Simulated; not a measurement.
**Energy profile**

The step: CH₅FGe ([CH3][GeH2][F]) + HCl → CH₅ClGe ([CH3][GeH2][Cl]) + HF; bonds formed: Ge1–Cl7, F2–H6; bonds broken: Ge1–F2, H6–Cl7 (atoms numbered as in the saddle structure below).

Ge1  (-0.502, 0.398, -0.469)
F2  (1.374, 1.166, -1.010)
H3  (-0.565, 0.217, -2.001)
H4  (-1.638, 1.340, -0.063)
C5  (-0.267, -1.306, 0.407)
H6  (1.480, 1.492, -0.029)
Cl7  (0.753, 1.576, 1.477)
H8  (-0.536, -1.231, 1.458)
H9  (-0.880, -2.055, -0.098)
H10  (0.781, -1.597, 0.327)
(Å)

Electronic energies by CCSD(T) at an estimated basis limit (MP2 extrapolated from triple and quadruple zeta, plus CCSD(T) − MP2 in triple zeta), on PBE0-D4/def2-TZVP structures; CH$_{6}$ClFGe, closed shell; no counterpoise correction. Computed with an electronic-structure code (basis: def2-TZVPP and def2-QZVPP); correlated methods freeze the cores. Filled d shells of the heavier atoms are correlated. The def2 sets are not built for correlating such inner shells, so the correlated values are less sure here. Extrapolation: Hartree–Fock as exp(−7.88 √X), correlation as X^−2.97.

(1) Give the profile in eV, counted from the separated reactants. (An estimate is asked for; the value comes from the calculation.)

No T1 diagnostic of these runs exceeds 0.012.

Results:

(1) The calculation gives:
| point | eV |
| --- | --- |
| separated: CH$_{5}$FGe (linked as [CH3][GeH2][F]; Ge1, F2, H3, H4, C5, H8, H9, H10; singlet) + HCl (H6, Cl7; singlet) | 0.000 |
| start structure | -0.230 |
| saddle | 0.928 |
| end structure | -0.430 |
| separated: CH$_{5}$ClGe (linked as [CH3][GeH2][Cl]; Ge1, H3, H4, C5, Cl7, H8, H9, H10; singlet) + HF (F2, H6; singlet) | -0.196 |

For scale, one of the runs: CCSD(T)/def2-TZVPP, 236 basis functions, launched by `dft run in.yaml --threads 8 --pin off --events-out ev --progress --plain --max-ram 19148MiB`. The run took 22 s on 8 CPU threads of an Intel Xeon 6975P-C (shared host), with 4.9 GiB of host memory at its peak.
